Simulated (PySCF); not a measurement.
Species: C4H9BN2.
Geometry (GFN2-xTB, Å), atoms numbered from 1 in this order:
```
atom  x, y, z in Å
C1     2.239    0.481   -0.711
C2     1.287    0.019    0.104
C3     1.277    0.410    1.459
N4     1.172    0.698    2.569
C5     0.141   -0.851   -0.293
B6    -1.298   -0.051   -0.274
N7    -1.725    0.110    1.304
H8     3.012    1.149   -0.368
H9     2.257    0.204   -1.751
H10    0.096   -1.713    0.379
H11    0.333   -1.230   -1.296
H12   -1.216    1.053   -0.709
H13   -2.158   -0.699   -0.780
H14   -1.906   -0.804    1.705
H15   -0.960    0.551    1.814
H16   -2.559    0.683    1.371
```

Vertical excitations from PySCF (density fitting, frozen core in the response, grid level 2 and gas phase unless stated; continuum runs use non-equilibrium linear response for the excitations) on a GFN2-xTB geometry. Reference run:

| settings | S1, eV (f) | S2, eV (f) | S3, eV (f) | S4, eV (f) | S5, eV (f) | S6, eV (f) | T1, eV (Tamm–Dancoff) | mean α (au) |
| --- | --- | --- | --- | --- | --- | --- | --- | --- |
| PBE0/def2-SVPD, full TDDFT, 6 singlets | 5.52 (0.216) | 5.80 (0.004) | 6.24 (0.003) | 6.46 (0.007) | 6.60 (0.084) | 6.90 (0.007) | 3.44 | 79.5 |

Task: What do these settings give: (1) KT3/def2-SVPD, IEF-PCM dimethylsulfoxide, full TDDFT, 6 singlets; (2) PBE0/pcSseg-1, grid level 3, energy threshold 1e-11 Eh, full TDDFT, 25 singlets?

Result: 
```tsv
settings	S1, eV (f)	S2, eV (f)	S3, eV (f)	S4, eV (f)	S5, eV (f)	S6, eV (f)	T1, eV (Tamm–Dancoff)	mean α (au)
KT3/def2-SVPD, IEF-PCM dimethylsulfoxide, full TDDFT, 6 singlets	4.79 (0.163)	4.85 (0.014)	5.68 (0.002)	5.94 (0.005)	6.02 (0.100)	6.33 (0.090)	3.36	111.7
PBE0/pcSseg-1, grid level 3, energy threshold 1e-11 Eh, full TDDFT, 25 singlets	5.63 (0.226)	5.90 (0.004)	6.45 (0.005)	6.65 (0.063)	6.72 (0.022)	7.09 (0.047)	–	70.8
```

(1) S1 moves by -0.73 eV; functional and environment change together, so the shift can't be laid on one. (2) S1 moves by +0.11 eV. States are counted by energy in each run and needn't keep their character from row to row.

KT3 was designed for NMR shieldings or shifts; total energies of different functionals aren't comparable.

Task: Which orbital pairs make up S1 in each run, and how does it sit against the orbital gap?

Result: 
| settings | S1 configurations (weight) | S1 (eV) | orbital gap (eV) | S1 − gap (eV) |
| --- | --- | --- | --- | --- |
| PBE0/def2-SVPD, full TDDFT, 6 singlets | H→L 0.90 | 5.52 | 6.07 | -0.55 |
| KT3/def2-SVPD, IEF-PCM dimethylsulfoxide, full TDDFT, 6 singlets | H→L 0.76, H−2→L 0.13, H−1→L 0.09 | 4.79 | 4.06 | +0.73 |
| PBE0/pcSseg-1, grid level 3, energy threshold 1e-11 Eh, full TDDFT, 25 singlets | H→L 0.89, H−2→L 0.08 | 5.63 | 6.13 | -0.50 |

One conformer (not necessarily the lowest) at the GFN2-xTB geometry, without vibrations or thermal averaging.

Wall times with 16 atoms in the input: TDDFT KT3/def2-SVPD, 24 s; TDDFT PBE0/def2-SVPD, 29 s; TDDFT PBE0/pcSseg-1, 40 s. They ran on one thread of Arm Neoverse V1. Each time covers all that its run computed. The hosts were shared, so the times are rough.
